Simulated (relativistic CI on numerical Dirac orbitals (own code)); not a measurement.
Inner-shell lines of La XXXIII

Calculated at this level of theory: Dirac-Coulomb-Breit CI, orbitals from a KLI potential per configuration, QED by a radiative potential, valence Slater integrals scaled by 0.9 (own radial code, finite nucleus).

Configurations in the expansion (outside the closed core 1s2 2s2 3s2 3p6): 2p⁶3d⁷, 2p⁵3d⁸, 2p⁵3d⁷4s. Levels of other configurations are missing.

The table holds the strongest lines. The upper levels have an inner-shell vacancy. Auger decay, open to those above the ionisation limit, is not computed, and radiative decays to configurations outside the model are missing too. Absolute energies can be off by a few tenths of a per cent, and at this charge the scaling can make term splittings too narrow, so close lines can change order. LS names give the leading component, which can be well under half, for lower levels too. Brackets number the levels in order of energy.

| E (eV) | Upper | Lower | A (s⁻¹) | gA (s⁻¹) |
| --- | --- | --- | --- | --- |
| 4744.7 | 2p⁵3d⁸ ⁴G°9/2 [26] | 2p⁶3d⁷ ²G9/2 [5] | 1.27e+14 | 1.27e+15 |
| 4750.1 | 2p⁵3d⁸ ²G°7/2 [36] | 2p⁶3d⁷ ²G7/2 [10] | 3.01e+14 | 2.41e+15 |
| 4750.6 | 2p⁵3d⁸ ²F°5/2 [43] | 2p⁶3d⁷ ²D3/2 [16] | 1.79e+14 | 1.08e+15 |
| 4753.1 | 2p⁵3d⁸ ²H°11/2 [35] | 2p⁶3d⁷ ²H11/2 [9] | 1.72e+14 | 2.06e+15 |
| 4753.3 | 2p⁵3d⁸ ⁴F°9/2 [23] | 2p⁶3d⁷ ⁴F9/2 [1] | 3.76e+14 | 3.76e+15 |
| 4753.8 | 2p⁵3d⁸ ⁴D°7/2 [29] | 2p⁶3d⁷ ⁴F7/2 [4] | 1.98e+14 | 1.58e+15 |
| 4754.2 | 2p⁵3d⁸ ⁴D°5/2 [34] | 2p⁶3d⁷ ⁴P5/2 [7] | 2.03e+14 | 1.22e+15 |
| 4755.8 | 2p⁵3d⁸ ²D°5/2 [47] | 2p⁶3d⁷ ²F7/2 [17] | 3.66e+14 | 2.20e+15 |
| 4755.9 | 2p⁵3d⁸ ²P°3/2 [48] | 2p⁶3d⁷ ²D5/2 [18] | 4.50e+14 | 1.80e+15 |
| 4756.4 | 2p⁵3d⁸ ²D°5/2 [27] | 2p⁶3d⁷ ²D5/2 [3] | 3.50e+14 | 2.10e+15 |
| 4757.8 | 2p⁵3d⁸ ²G°7/2 [45] | 2p⁶3d⁷ ²H9/2 [14] | 4.45e+14 | 3.56e+15 |
| 4758.7 | 2p⁵3d⁸ ²D°3/2 [44] | 2p⁶3d⁷ ²D5/2 [12] | 2.55e+14 | 1.02e+15 |
| 4759.2 | 2p⁵3d⁸ ²D°3/2 [42] | 2p⁶3d⁷ ²F5/2 [11] | 2.79e+14 | 1.12e+15 |
| 4759.6 | 2p⁵3d⁸ ²P°3/2 [30] | 2p⁶3d⁷ ²D5/2 [3] | 4.21e+14 | 1.68e+15 |
| 4759.8 | 2p⁵3d⁸ ²F°5/2 [31] | 2p⁶3d⁷ ⁴F7/2 [4] | 1.67e+14 | 1.00e+15 |
| 4760.7 | 2p⁵3d⁸ ²G°9/2 [40] | 2p⁶3d⁷ ²H11/2 [9] | 5.27e+14 | 5.27e+15 |
| 4761.9 | 2p⁵3d⁸ ⁴S°3/2 [38] | 2p⁶3d⁷ ⁴P5/2 [7] | 5.12e+14 | 2.05e+15 |
| 4764.2 | 2p⁵3d⁸ ²F°7/2 [39] | 2p⁶3d⁷ ²G9/2 [5] | 5.32e+14 | 4.25e+15 |
| 4764.2 | 2p⁵3d⁸ ⁴D°7/2 [25] | 2p⁶3d⁷ ⁴F9/2 [1] | 5.59e+14 | 4.47e+15 |
| 4765.8 | 2p⁵3d⁸ ⁴D°5/2 [37] | 2p⁶3d⁷ ⁴F7/2 [4] | 2.39e+14 | 1.43e+15 |
| 4766.8 | 2p⁵3d⁸ ²F°5/2 [43] | 2p⁶3d⁷ ²G7/2 [10] | 2.18e+14 | 1.31e+15 |
| 5137.7 | 2p⁵3d⁸ ⁴G°7/2 [53] | 2p⁶3d⁷ ²H9/2 [14] | 1.21e+14 | 9.65e+14 |
| 5138.6 | 2p⁵3d⁸ ²F°7/2 [61] | 2p⁶3d⁷ ²D5/2 [18] | 2.01e+14 | 1.61e+15 |
| 5139.0 | 2p⁵3d⁸ ²P°3/2 [62] | 2p⁶3d⁷ ²D5/2 [18] | 2.93e+14 | 1.17e+15 |
| 5144.4 | 2p⁵3d⁸ ²G°9/2 [50] | 2p⁶3d⁷ ²H11/2 [9] | 3.40e+14 | 3.40e+15 |
| 5145.0 | 2p⁵3d⁸ ⁴D°7/2 [49] | 2p⁶3d⁷ ⁴P5/2 [7] | 1.91e+14 | 1.53e+15 |
| 5146.8 | 2p⁵3d⁸ ⁴D°7/2 [49] | 2p⁶3d⁷ ²G9/2 [5] | 1.38e+14 | 1.10e+15 |
| 5147.0 | 2p⁵3d⁸ ²F°5/2 [52] | 2p⁶3d⁷ ²G7/2 [10] | 3.11e+14 | 1.86e+15 |
| 5147.1 | 2p⁵3d⁸ ⁴G°5/2 [59] | 2p⁶3d⁷ ²F7/2 [17] | 1.80e+14 | 1.08e+15 |
| 5147.5 | 2p⁵3d⁸ ²H°9/2 [58] | 2p⁶3d⁷ ²H9/2 [14] | 2.17e+14 | 2.17e+15 |
| 5149.1 | 2p⁵3d⁸ ²D°3/2 [63] | 2p⁶3d⁷ ²D3/2 [19] | 4.85e+14 | 1.94e+15 |
| 5149.4 | 2p⁵3d⁸ ²G°9/2 [50] | 2p⁶3d⁷ ²G9/2 [5] | 1.53e+14 | 1.53e+15 |
| 5152.3 | 2p⁵3d⁸ ⁴D°7/2 [49] | 2p⁶3d⁷ ⁴F7/2 [4] | 1.65e+14 | 1.32e+15 |
| 5154.0 | 2p⁵3d⁸ ²F°7/2 [61] | 2p⁶3d⁷ ²F7/2 [17] | 1.17e+14 | 9.39e+14 |
| 5157.8 | 2p⁵3d⁸ ²F°7/2 [61] | 2p⁶3d⁷ ²H9/2 [14] | 3.05e+14 | 2.44e+15 |

The calculation behind this took 0.44 s on one thread (processor not recorded).
